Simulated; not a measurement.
Species: Pa IV. Configuration: [Rn] 5f2 (the NIST ground configuration). All-electron calculation, scalar-relativistic Kohn-Sham, r2SCAN, spin-polarised, spherical densities, finite nucleus; open shells are filled with parallel spins first (spin-orbit coupling, left out, can overturn this in heavy ions); meta-GGA in the generalised Kohn-Sham scheme; Fermi nuclear charge, rms radius 5.6995 fm. Program: a radial shooting solver on a logarithmic mesh with Libxc functionals.

Normalised radial functions P(r) = r R(r), r in bohr:

r,5f up
0.0009883,0.0000
0.001547,0.0000
0.002402,0.0000
0.003729,0.0000
0.005791,0.0000
0.008991,0.0001
0.01396,0.0003
0.02168,0.0016
0.03366,0.0071
0.05226,0.0273
0.08115,0.0887
0.127,0.2265
0.1972,0.3896
0.3062,0.3567
0.4754,-0.0738
0.7382,-0.6520
1.146,-0.8661
1.78,-0.6501
2.763,-0.2986
4.291,-0.0711

5f up: eigenvalue -24.380 eV, 1 radial node at r = 0.449 bohr, <r> = 1.47 bohr, 90 % of the charge inside 2.36 bohr.

The calculation behind this took 0.31 s on one thread (processor not recorded).
